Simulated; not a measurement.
Reactions of `CC(C)CCC(C)(C)C`.

Program: an electronic-structure code. Geometries: PBE0-D4/def2-TZVP. ΔE: electronic, gas phase. CBS: MP2 limit from def2 TZ/QZ plus the TZ coupled-cluster correction, frozen cores. This one scheme is used for every species. Functionals use def2-TZVPP. Elements past krypton have def2 core potentials. For Se, W outer-core shells are correlated without core-valence functions, which leaves a few kJ/mol of doubt a bond. Scalar relativity is left out up to krypton. Each species was taken in one conformer, which may not be the lowest.

| reaction | r2SCAN-D4 (kcal/mol) | ωB97X-V (kcal/mol) | CCSD/CBS(def2) (kcal/mol) | CCSD(T)/CBS(def2) (kcal/mol) |
| --- | --- | --- | --- | --- |
| `CC(C)CCC(C)(C)C` + ethane → `CCCCC(C)(C)C` + propane | 0.8 | 0.8 | 0.6 | 1.1 |
| `CC(C)CCC(C)(C)C` + HCl → `CC(C)CCl` + `CC(C)(C)C` | 0.9 | 1.7 | 2.3 | 2.6 |
| `CC(C)CCC(C)(C)C` → `CCCCCC(C)(C)C` | 1.7 | 1.5 | 1.7 | 1.8 |
| `CC(C)CCC(C)(C)C` + `[NH2][W]([OH])(=[S])=[S]` → `C[O][W]([NH2])(=[S])=[S]` + `CCCCC(C)(C)C` | 10.1 | 10.1 | 11.3 | 11.5 |
| `CC(C)CCC(C)(C)C` + H₂ → `CCC(C)C` + `CC(C)C` | -13.9 | -13.7 | -14.4 | -12.5 |
| `CC(C)CCC(C)(C)C` + H₂ → `CC(C)(C)C` + `CC(C)C` | -16.5 | -16.1 | -16.9 | -15.3 |
| `CC(C)CCC(C)(C)C` → `CCC(C)(C)C(C)(C)C` | 4.6 | 4.5 | 4.9 | 3.7 |
| `CC(C)CCC(C)(C)C` + `O[SiH2][SeH]` → `C[Se][SiH2]O` + `CCCCC(C)(C)C` | 3.0 | 3.3 | 3.3 | 3.4 |
| `CC(C)CCC(C)(C)C` → `CC(C)C(C)C(C)(C)C` | 4.1 | 3.9 | 4.4 | 3.5 |
| `CC(C)CCC(C)(C)C` → `CC(C)(C)CC(C)(C)C` | 3.6 | 3.5 | 3.7 | 2.9 |

Largest T1 diagnostic: 0.022, for `[NH2][W]([OH])(=[S])=[S]`.

Wall-clock times of runs on species here (2 to 29 atoms): PBE0-D4/def2-TZVPP single point (18 runs), 0.05 to 21 s each on 2 to 8 threads, plus one NVIDIA H100 GPU for 8 of the runs; PBE0-D4/def2-TZVP vibrational analysis (9 runs), 0.15 s to 5 min each on 2 to 8 threads. They ran on various AMD EPYC, Arm Neoverse and Intel Xeon processors (where recorded). Some hosts and some GPUs were shared with other jobs. The program was a development build.
